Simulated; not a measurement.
Values are calculated unless marked as measured or tabulated.
Species: No. Configuration: [Rn] 5f13 6d1 7s2 (not the ground configuration). Level of theory: Dirac Kohn-Sham, BLYP, spin-unpolarised, spherical densities, finite nucleus; open shells fill j = l - 1/2 first; Fermi nuclear charge, rms radius 5.9 fm (estimated from 0.836 A^(1/3) + 0.57 fm) (a radial shooting solver on a logarithmic mesh with Libxc functionals).

Spin-orbit splittings of the eigenvalues, e(l+1/2) - e(l-1/2), with zeta = 2 splitting/(2l+1) and mean radii in bohr:

| shell | occ. | splitting (eV) | zeta (eV) | <r> j=l-1/2 | <r> j=l+1/2 |
|---|---|---|---|---|---|
| 2p | 6 | 6487 | 4325 | 0.03804 | 0.04974 |
| 3p | 6 | 1535 | 1023 | 0.1168 | 0.1377 |
| 3d | 10 | 290.1 | 116.0 | 0.1180 | 0.1240 |
| 4p | 6 | 420.3 | 280.2 | 0.2665 | 0.3060 |
| 4d | 10 | 73.71 | 29.48 | 0.2991 | 0.3103 |
| 4f | 14 | 20.72 | 5.919 | 0.2921 | 0.2974 |
| 5p | 6 | 110.9 | 73.94 | 0.5608 | 0.6433 |
| 5d | 10 | 16.31 | 6.524 | 0.6994 | 0.7273 |
| 5f | 13 | 2.441 | 0.6975 | 1.006 | 1.044 |
| 6p | 6 | 17.23 | 11.49 | 1.331 | 1.619 |
| 6d | 1 | 0.5938 | 0.2375 | 3.114 | 3.605 |

Time and hardware: the calculation behind this took 0.31 s (wall time) on one thread (processor not recorded).
